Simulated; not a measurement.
Reaction (substitution at a C–O bond): `BSC(O)OC` + `CNN` → `CN(C)N` + `BSC(O)O`

Computed with an electronic-structure code on PBE0-D4/def2-TZVP structures; ΔE is electronic, products minus reactants. CCSD(T)/CBS is the MP2 limit (def2-TZVPP, def2-QZVPP) plus CCSD(T) − MP2 in def2-TZVPP, frozen cores. This one scheme is used for every species. DFT in def2-TZVPP. B3LYP here is the variant with VWN-RPA as its local correlation; programs differ in this. Each species was taken in one conformer, which may not be the lowest.

(1) Is it downhill or uphill in electronic energy at CCSD(T)/CBS, and by how much? (Best estimate.)

(2) What do these levels give: r2SCAN-D4, PBE0-D4, ωB97M-V, B2PLYP, r2SCAN, PBE0, B3LYP, MP2/def2-TZVPP, CCSD/def2-TZVPP, CCSD(T)/def2-TZVPP, HF/CBS(def2), MP2/CBS(def2)? (Best estimate.)

Largest T1 diagnostic among the species: 0.014.

## Answers

(1) Computed: Downhill: ΔE = -30.2 kJ/mol.

(2) The calculation gave: r2SCAN-D4 -29.9, PBE0-D4 -29.1, ωB97M-V -28.5, B2PLYP -27.7, r2SCAN -30.2, PBE0 -29.6, B3LYP -25.2, MP2/def2-TZVPP -33.3, CCSD/def2-TZVPP -29.2, CCSD(T)/def2-TZVPP -30.1, HF/CBS(def2) -21.1, MP2/CBS(def2) -33.4 kJ/mol.

In def2-TZVPP, CCSD(T) changes the Hartree–Fock value by −8.7 kJ/mol (the triples alone add −1.0 kJ/mol) and MP2 changes it by −11.9 kJ/mol.

Wall-clock times of runs on species here (9 to 13 atoms): PBE0-D4/def2-TZVPP single point (4 runs), 1.9 to 4 s each on 2 to 4 threads, plus one NVIDIA H100 GPU for one of the runs; PBE0-D4/def2-TZVP vibrational analysis, 61 s on 2 threads. They ran on AMD EPYC 7R13 or Arm Neoverse V1 (where recorded). Some hosts and some GPUs were shared, and the program was a development build.
